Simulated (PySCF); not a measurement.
Isomers of C5H4F4O2.

All values: PBE0/pcSseg-1 (PySCF) at GFN2-xTB geometries, gas phase, one conformer each.

**Question.** Rank by HOMO energy, highest first.
A. `[F:1][C@H:2]1[CH:3]=[C:4]([O:5][C:6]([F:7])([F:8])[F:9])[CH2:10][O:11]1` with C3–C4–O5–C6 2°, F1–C2–C3–C4 105°, C3–C4–C10–O11 8°, C4–C10–O11–C2 -16°, F1–C2–O11–C10 -99°
B. `[F:1][C@@H:2]1[CH:3]=[C:4]([O:5][C:6]([F:7])([F:8])[F:9])[O:10][CH2:11]1` with C3–C4–O5–C6 175°
C. `[O:1]=[C:2]1[C@H:3]([C:4]([F:5])([F:6])[F:7])[O:8][C@@H:9]1[CH2:10][F:11]` with O8–C9–C10–F11 97°
D. `[O:1]=[C:2]1[C@@H:3]([CH2:4][F:5])[O:6][C@@H:7]1[C:8]([F:9])([F:10])[F:11]` with C2–C3–C4–F5 39°
E. `[F:1][C@@H:2]1[CH:3]=[CH:4][O:5][C@@H:6]1[O:7][C:8]([F:9])([F:10])[F:11]` with O5–C6–O7–C8 73°
F. `[F:1]/[CH:2]=[CH:3]/[O:4]/[CH:5]=[C:6](\[F:7])[O:8][CH:9]([F:10])[F:11]` with C2–C3–O4–C5 178°, C3–O4–C5–C6 178°, C5–C6–O8–C9 -128°, C6–O8–C9–F10 -166°

**Answer.** F (-6.56 eV), B (-7.27 eV), E (-7.55 eV), A (-8.18 eV), D (-8.41 eV), C (-8.56 eV).

**Question.** Rank by the highest IAO charge on any atom, highest value first.
A. `[F:1]/[CH:2]=[CH:3]\[O:4]/[CH:5]=[C:6](/[F:7])[O:8][CH:9]([F:10])[F:11]` with C2–C3–O4–C5 -5°, C3–O4–C5–C6 170°, C5–C6–O8–C9 134°, C6–O8–C9–F10 -77°
B. `[F:1][C@@H:2]1[CH:3]=[CH:4][O:5][C@H:6]1[O:7][C:8]([F:9])([F:10])[F:11]` with O5–C6–O7–C8 -64°
C. `[O:1]=[C:2]1[C@@H:3]([CH2:4][F:5])[O:6][C@@H:7]1[C:8]([F:9])([F:10])[F:11]` with C2–C3–C4–F5 39°
D. `[O:1]=[C:2]([C@@H:3]1[O:4][CH2:5][C@H:6]1[F:7])[C:8]([F:9])([F:10])[F:11]` with O1–C2–C3–O4 -165°

**Answer.** B (+0.951 e), C (+0.806 e), D (+0.762 e), A (+0.611 e).

**Question.** Rank by HOMO–LUMO gap, lowest first.
A. `[O:1]=[C:2]([C@@H:3]1[O:4][CH2:5][C@H:6]1[F:7])[C:8]([F:9])([F:10])[F:11]` with O1–C2–C3–O4 -165°
B. `[F:1][C@@H:2]1[CH:3]=[C:4]([O:5][C:6]([F:7])([F:8])[F:9])[O:10][CH2:11]1` with C3–C4–O5–C6 175°
C. `[F:1]/[CH:2]=[CH:3]/[O:4]/[CH:5]=[C:6](\[F:7])[O:8][CH:9]([F:10])[F:11]` with C2–C3–O4–C5 178°, C3–O4–C5–C6 178°, C5–C6–O8–C9 -128°, C6–O8–C9–F10 -166°
D. `[F:1][C@H:2]1[CH:3]=[C:4]([O:5][C:6]([F:7])([F:8])[F:9])[CH2:10][O:11]1` with C3–C4–O5–C6 2°, F1–C2–C3–C4 105°, C3–C4–C10–O11 8°, C4–C10–O11–C2 -16°, F1–C2–O11–C10 -99°
E. `[F:1][C@@H:2]1[CH:3]=[CH:4][O:5][C@H:6]1[O:7][C:8]([F:9])([F:10])[F:11]` with O5–C6–O7–C8 -64°
F. `[CH2:1]=[C:2]([O:3][CH:4]([F:5])[F:6])[C:7](=[O:8])[CH:9]([F:10])[F:11]` with C1–C2–O3–C4 -16°, C2–O3–C4–F5 -168°, C1–C2–C7–O8 -12°, C2–C7–C9–F10 -175°

**Answer.** F (5.80 eV), A (6.01 eV), C (6.69 eV), E (7.22 eV), B (7.38 eV), D (7.65 eV).

All values together:

| SMILES | μ (D) | HOMO (eV) | LUMO (eV) | lowest IAO charge (e) | highest IAO charge (e) | lowest Hirshfeld charge (e) | highest Hirshfeld charge (e) |
| --- | --- | --- | --- | --- | --- | --- | --- |
| O=C1[C@@H](CF)O[C@@H]1C(F)(F)F | 2.73 | -8.41 | -1.75 | -0.405 (O) | +0.806 (C) | -0.194 (O) | +0.255 (C) |
| O=C([C@@H]1OC[C@H]1F)C(F)(F)F | 2.52 | -8.19 | -2.18 | -0.409 (O) | +0.762 (C) | -0.190 (O) | +0.249 (C) |
| O=C1CO[C@@H]1[C@H](F)C(F)(F)F | 2.62 | -8.17 | -1.46 | -0.415 (O) | +0.797 (C) | -0.205 (O) | +0.254 (C) |
| F[C@@H]1C=C(OC(F)(F)F)OC1 | 2.33 | -7.27 | 0.11 | -0.336 (F/O) | +0.955 (C) | -0.132 (F) | +0.316 (C) |
| F/C=C/O/C=C(\F)OC(F)F | 0.40 | -6.56 | 0.13 | -0.331 (O) | +0.612 (C) | -0.123 (O) | +0.206 (C) |
| F/C=C\O/C=C(/F)OC(F)F | 1.86 | -6.63 | -0.03 | -0.321 (O) | +0.611 (C) | -0.120 (O) | +0.206 (C) |
| F[C@@H]1C=CO[C@H]1OC(F)(F)F | 2.42 | -7.66 | -0.44 | -0.364 (O) | +0.951 (C) | -0.137 (O) | +0.309 (C) |
| F[C@H]1C=C(OC(F)(F)F)CO1 | 1.37 | -8.18 | -0.53 | -0.371 (O) | +0.957 (C) | -0.144 (F) | +0.322 (C) |
| C=C(OC(F)F)C(=O)C(F)F | 2.64 | -8.44 | -2.64 | -0.352 (O) | +0.614 (C) | -0.191 (O) | +0.214 (C) |
| F[C@@H]1C=CO[C@@H]1OC(F)(F)F | 3.66 | -7.55 | -0.44 | -0.347 (O) | +0.951 (C) | -0.138 (O) | +0.311 (C) |
| F/C=C/O/C=C(/F)OC(F)F | 2.05 | -6.52 | 0.16 | -0.321 (O) | +0.612 (C) | -0.120 (O) | +0.207 (C) |
| O=C1[C@H](C(F)(F)F)O[C@@H]1CF | 1.18 | -8.56 | -1.97 | -0.405 (O) | +0.806 (C) | -0.194 (O) | +0.256 (C) |

Conformers: `[O:1]=[C:2]1[C@@H:3]([CH2:4][F:5])[O:6][C@@H:7]1[C:8]([F:9])([F:10])[F:11]` with C2–C3–C4–F5 39°; `[O:1]=[C:2]([C@@H:3]1[O:4][CH2:5][C@H:6]1[F:7])[C:8]([F:9])([F:10])[F:11]` with O1–C2–C3–O4 -165°; `[O:1]=[C:2]1[CH2:3][O:4][C@@H:5]1[C@H:6]([F:7])[C:8]([F:9])([F:10])[F:11]` with O4–C5–C6–F7 -69°; `[F:1][C@@H:2]1[CH:3]=[C:4]([O:5][C:6]([F:7])([F:8])[F:9])[O:10][CH2:11]1` with C3–C4–O5–C6 175°; `[F:1]/[CH:2]=[CH:3]/[O:4]/[CH:5]=[C:6](\[F:7])[O:8][CH:9]([F:10])[F:11]` with C2–C3–O4–C5 178°, C3–O4–C5–C6 178°, C5–C6–O8–C9 -128°, C6–O8–C9–F10 -166°; `[F:1]/[CH:2]=[CH:3]\[O:4]/[CH:5]=[C:6](/[F:7])[O:8][CH:9]([F:10])[F:11]` with C2–C3–O4–C5 -5°, C3–O4–C5–C6 170°, C5–C6–O8–C9 134°, C6–O8–C9–F10 -77°; `[F:1][C@@H:2]1[CH:3]=[CH:4][O:5][C@H:6]1[O:7][C:8]([F:9])([F:10])[F:11]` with O5–C6–O7–C8 -64°; `[F:1][C@H:2]1[CH:3]=[C:4]([O:5][C:6]([F:7])([F:8])[F:9])[CH2:10][O:11]1` with C3–C4–O5–C6 2°, F1–C2–C3–C4 105°, C3–C4–C10–O11 8°, C4–C10–O11–C2 -16°, F1–C2–O11–C10 -99°; `[CH2:1]=[C:2]([O:3][CH:4]([F:5])[F:6])[C:7](=[O:8])[CH:9]([F:10])[F:11]` with C1–C2–O3–C4 -16°, C2–O3–C4–F5 -168°, C1–C2–C7–O8 -12°, C2–C7–C9–F10 -175°; `[F:1][C@@H:2]1[CH:3]=[CH:4][O:5][C@@H:6]1[O:7][C:8]([F:9])([F:10])[F:11]` with O5–C6–O7–C8 73°; `[F:1]/[CH:2]=[CH:3]/[O:4]/[CH:5]=[C:6](/[F:7])[O:8][CH:9]([F:10])[F:11]` with C2–C3–O4–C5 178°, C3–O4–C5–C6 178°, C5–C6–O8–C9 132°, C6–O8–C9–F10 165°; `[O:1]=[C:2]1[C@H:3]([C:4]([F:5])([F:6])[F:7])[O:8][C@@H:9]1[CH2:10][F:11]` with O8–C9–C10–F11 97°.

Timing: 12 timed runs behind this (PBE0/pcSseg-1 NMR shielding; inputs of 15 atoms) took 34 to 83 s of wall time each (median 68 s), on one thread of Arm Neoverse N1 or Arm Neoverse V1 (where recorded). Some hosts were shared with other jobs, which can slow a run.
